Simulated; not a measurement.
Relaxed structures of CH₃OSSi (charge -1), closed shell (PBE0-D4/def2-TZVPD; forces vanish, vibrations not checked; lower isomers may exist, and structures with a doubtful reference or unclear bonds are left out; Å). Basis: def2-TZVPPD; cores frozen in the correlated methods.

Rank them by CCSD(T) energy, lowest first, and give each one's height above the lowest. Links in brackets join atoms within 1.22 times the sum of their covalent radii (1.1 for two metals). (An estimate is asked for; the value comes from the calculation.)
A.
CH₃OSSi ([O][C]([SiH3])[S]), total charge -1
```
7
angstrom
O 0.2949 -2.1185 0.0028
C -0.3753 -1.1043 -0.1623
Si 0.3524 0.6480 0.1359
S -2.0072 -0.9470 -0.6601
H 0.3237 1.4937 -1.0955
H 1.7940 0.6326 0.5787
H -0.3825 1.3955 1.2005
```
B.
CH₃OSSi ([O][S][C][SiH3]), total charge -1
```
7
angstrom
O -2.9500 0.0745 -0.8043
C -0.5355 -0.9583 -0.1911
Si 0.2481 0.6574 0.1131
S -2.0421 -1.1130 -0.6171
H 0.3053 1.5774 -1.0745
H 1.6884 0.5140 0.5204
H -0.3550 1.4703 1.2247
```
C.
CH₃OSSi ([CH3][Si]([O])[S]), total charge -1
```
7
angstrom
O 0.5256 -2.2746 0.0677
C 0.3683 0.6065 0.1391
Si -0.4240 -1.0834 -0.1764
S -2.3383 -0.9714 -0.7637
H 0.3203 1.2140 -0.7692
H 1.4084 0.4999 0.4544
H -0.1953 1.1426 0.9082
```

The calculation gives: C (0.00 kcal/mol), A (60.18 kcal/mol), B (105.07 kcal/mol). Heights count from the lowest.

The T1 diagnostic stays at or below 0.026. The restricted Hartree–Fock reference is unstable towards an unrestricted one at one or more of these structures.

For scale, one of the runs: CCSD(T)/def2-TZVPPD, 227 basis functions, launched by `dft run in.yaml --threads 2 --pin off --events-out ev --progress --plain --max-ram 4352MiB`. The run took 2 min on 2 CPU threads of an Arm Neoverse V2 (shared host), with 3.6 GiB of host memory at its peak.
